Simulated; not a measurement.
The silicon ion Si+, 13 electrons, occupied as [He] 2s2 2p5.75 3s2 3p1.25 (fractional occupations, a model configuration).

Calculated with a radial shooting solver on a logarithmic mesh with Libxc functionals: scalar-relativistic Kohn-Sham, OLYP, spin-unpolarised, spherical densities, point nucleus.

Energy parts (hartree):
| part | energy |
|---|---|
| total | -288.82399 |
| kinetic | 289.57803 |
| electron-nucleus | -683.55751 |
| Hartree | 125.53663 |
| exchange-correlation | -20.38115 |

Orbitals (lengths in bohr, moments of r in powers of bohr; <r^-3> diverges for s and p1/2):
[
 {"orbital": "1s", "occ.": "2", "eigenvalue (hartree)": "-66.26002", "<r^-3>": "-", "<r^2>": "0.01667"},
 {"orbital": "2s", "occ.": "2", "eigenvalue (hartree)": "-5.68219", "<r^-3>": "-", "<r^2>": "0.3770"},
 {"orbital": "2p", "occ.": "5.75", "eigenvalue (hartree)": "-4.06807", "<r^-3>": "49.30", "<r^2>": "0.3523"},
 {"orbital": "3s", "occ.": "2", "eigenvalue (hartree)": "-0.72560", "<r^-3>": "-", "<r^2>": "4.678"},
 {"orbital": "3p", "occ.": "1.25", "eigenvalue (hartree)": "-0.44634", "<r^-3>": "3.226", "<r^2>": "6.745"},
 {"orbital": "3d", "occ.": "0", "eigenvalue (hartree)": "-0.14231", "<r^-3>": "0.06746", "<r^2>": "22.66"},
 {"orbital": "4s", "occ.": "0", "eigenvalue (hartree)": "-0.18120", "<r^-3>": "-", "<r^2>": "33.80"}
]

The highest occupied level is 3p at -12.145 eV. The density falls to 0.001 e/bohr^3 at r = 3.93 bohr.

The run behind this took 0.07 s on one thread (processor not recorded).
